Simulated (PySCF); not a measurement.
The numbers are results of ωB97X-D3(BJ)/def2-TZVP // PBE0-D3(BJ)/def2-TZVP in PySCF, not measurements. All species are isolated molecules in the gas phase. One relaxed conformer stands for a flexible species; it need not be the lowest. Delta-SCF ions had no search for a lower state. Excitations are Tamm–Dancoff values on a coarser integration grid. The basis has no diffuse functions, so Rydberg states are missing or too high.

Reference species (SMILES): `C1C[SiH2]C1` (neutral, multiplicity 1).

```json
{
  "HOMO–LUMO gap": "12.57 eV",
  "vertical ionisation energy (Delta-SCF)": "10.13 eV",
  "HOMO": "-10.24 eV",
  "brightest of the four lowest singlets (TDA)": "8.07 eV"
}
```

Changed species: `[SiH](=C)CC` (C–Si–C–C torsion 0°).

Q: Predict the effect on the HOMO–LUMO gap, vertical ionisation energy (Delta-SCF), HOMO and brightest of the four lowest singlets (TDA).

A: the HOMO–LUMO gap falls by 2.69 eV, to 9.88 eV; the vertical ionisation energy (Delta-SCF) decreases by 1.89 eV, to 8.24 eV; the HOMO goes up by 1.77 eV, to -8.47 eV; the brightest of the four lowest singlets (TDA) decreases by 2.33 eV, to 5.74 eV.
